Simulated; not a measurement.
Ti(C5H4Me)2(NCO)2 (C14H14N2O2Ti) was relaxed with PBE-D4 (def2-SVP) in these states: charge +1 doublet, charge -1 doublet, neutral singlet. The geometries follow in no particular order.

A:

```xyz
33

Ti    0.123    0.043   -0.271
C     1.738    0.552    1.481
C     2.858   -0.387    1.803
C     1.756    1.623    0.529
C     0.487    2.256    0.529
C    -0.340    1.576    1.480
C     0.440    0.547    2.071
H     2.485   -1.423    1.918
H     3.351   -0.097    2.755
H     3.631   -0.385    1.011
H     2.603    1.882   -0.117
H     0.196    3.115   -0.086
H    -1.378    1.820    1.735
H     0.089   -0.170    2.822
C    -2.202   -0.180   -0.927
C    -3.265   -0.699   -0.008
C    -1.813    1.180   -1.092
C    -0.794    1.249   -2.093
C    -0.583   -0.072   -2.582
C    -1.421   -0.950   -1.854
H    -3.077   -1.750    0.283
H    -4.257   -0.664   -0.507
H    -3.339   -0.093    0.917
H    -2.239    2.031   -0.548
H    -0.286    2.154   -2.445
H     0.153   -0.366   -3.337
H    -1.445   -2.042   -1.950
N     1.725   -0.574   -1.215
C     2.823   -0.887   -1.623
O     3.896   -1.207   -2.032
N    -0.256   -1.658    0.633
C    -0.642   -2.699    1.118
O    -1.016   -3.724    1.602
```

B:

```xyz
33

Ti    0.125   -0.112   -0.278
C     0.981    2.087    0.343
C     2.402    2.398    0.648
C     0.319    2.209   -0.932
C    -1.054    1.948   -0.751
C    -1.271    1.615    0.644
C    -0.031    1.699    1.304
H     2.814    1.723    1.422
H     2.469    3.432    1.055
H     3.041    2.359   -0.253
H     0.808    2.481   -1.875
H    -1.834    2.034   -1.517
H    -2.238    1.405    1.115
H     0.147    1.533    2.373
C    -1.609   -1.768    0.092
C    -2.146   -2.132    1.439
C    -2.133   -0.788   -0.802
C    -1.356   -0.792   -2.017
C    -0.372   -1.795   -1.889
C    -0.508   -2.386   -0.584
H    -1.366   -2.576    2.087
H    -2.950   -2.890    1.327
H    -2.587   -1.262    1.962
H    -3.031   -0.184   -0.622
H    -1.532   -0.168   -2.902
H     0.368   -2.080   -2.645
H     0.115   -3.196   -0.185
N     1.748   -0.185   -1.302
C     2.840   -0.208   -1.849
O     3.898   -0.226   -2.373
N     0.877   -0.871    1.324
C     1.317   -1.400    2.333
O     1.749   -1.907    3.308
```

C:

```xyz
33

Ti   -0.215    0.073    0.216
C    -0.683    0.796   -2.021
C    -1.503   -0.076   -2.922
C    -1.168    1.809   -1.127
C    -0.056    2.386   -0.459
C     1.130    1.744   -0.938
C     0.743    0.778   -1.899
H    -1.151   -1.127   -2.869
H    -1.439    0.257   -3.983
H    -2.569   -0.069   -2.623
H    -2.224    2.049   -0.957
H    -0.103    3.167    0.310
H     2.155    1.940   -0.600
H     1.411    0.077   -2.412
C     1.486   -0.305    1.824
C     2.866   -0.691    1.380
C     0.975    1.017    2.023
C    -0.386    0.929    2.458
C    -0.706   -0.453    2.568
C     0.424   -1.207    2.172
H     2.819   -1.508    0.632
H     3.496   -1.042    2.229
H     3.392    0.166    0.912
H     1.545    1.942    1.873
H    -1.061    1.768    2.665
H    -1.693   -0.862    2.808
H     0.459   -2.296    2.066
N    -2.160   -0.591    0.159
C    -3.292   -0.962   -0.015
O    -4.438   -1.319   -0.176
N     0.354   -1.726   -0.625
C     0.643   -2.796   -1.097
O     0.948   -3.867   -1.574
```

Question: Judge from the bond lengths which geometry belongs to which state (an estimate).

Answer: A is the neutral singlet (Ti1–N31 1.964 Å, Ti1–N28 1.959 Å, Ti1–C19 2.419 Å); B is the charge +1 doublet (Ti1–N31 1.926 Å, Ti1–N28 1.920 Å, Ti1–C19 2.382 Å); C is the charge -1 doublet (Ti1–N31 2.066 Å, Ti1–N28 2.055 Å, Ti1–C19 2.459 Å).

At PBE-D4/def2-SVP the highest occupied level of the relaxed charge -1 doublet lies above zero (up to 0.81 eV). By energy differences its removal costs 1.83 eV (each at its own geometry, to the charge 0 singlet, at PBE0-D4/def2-TZVP).

Run times: 3 timed runs behind this (PBE-D4/def2-SVP relaxation; inputs of 33 atoms) took 46 s to 1.9 min of wall time each, on one NVIDIA H100 GPU, with 2 threads of AMD EPYC 7R13. Launch command: `dft run in.yaml --threads 2 --pin off --events-out ev --progress --plain --max-ram 22528MiB --backend cuda --devices 0, --max-vram 18GiB`. The hosts and some GPUs were shared, and the program was a development build.
